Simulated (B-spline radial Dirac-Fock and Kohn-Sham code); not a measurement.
## Magnetic form factor of the 6d shell of Md³⁺

System: Md³⁺, configuration [Rn] 5f11 6d1 (not the ground configuration).

These are calculated numbers from a radial finite-basis atomic code; the model is configuration-average Dirac-Fock orbitals. ⟨j_K⟩ is the integral of the 6d radial density with the spherical Bessel function j_K(4πsr), s = sin θ/λ.

```
s (Å⁻¹)     ⟨j0⟩     ⟨j2⟩     ⟨j4⟩
      0   1.0000   0.0000   0.0000
   0.05   0.9006   0.0389   0.0006
    0.1   0.6545   0.1267   0.0081
   0.15   0.3745   0.2047   0.0301
    0.2   0.1524   0.2341   0.0637
   0.25   0.0205   0.2137   0.0964
    0.3  -0.0350   0.1646   0.1170
   0.35  -0.0434   0.1093   0.1217
    0.4  -0.0302   0.0620   0.1128
   0.45  -0.0116   0.0278   0.0956
    0.5   0.0045   0.0066   0.0752
    0.6   0.0207  -0.0081   0.0376
    0.7   0.0203  -0.0044   0.0129
    0.8   0.0130   0.0032   0.0010
    0.9   0.0053   0.0087  -0.0023
      1   0.0001   0.0108  -0.0012
    1.1  -0.0023   0.0101   0.0015
    1.2  -0.0025   0.0079   0.0040
    1.4   0.0001   0.0028   0.0065
    1.6   0.0027  -0.0002   0.0056
```

Radial moments of the shell: ⟨r²⟩ = 5.668, ⟨r⁴⟩ = 50.64, ⟨r⁶⟩ = 668.3 in powers of bohr.
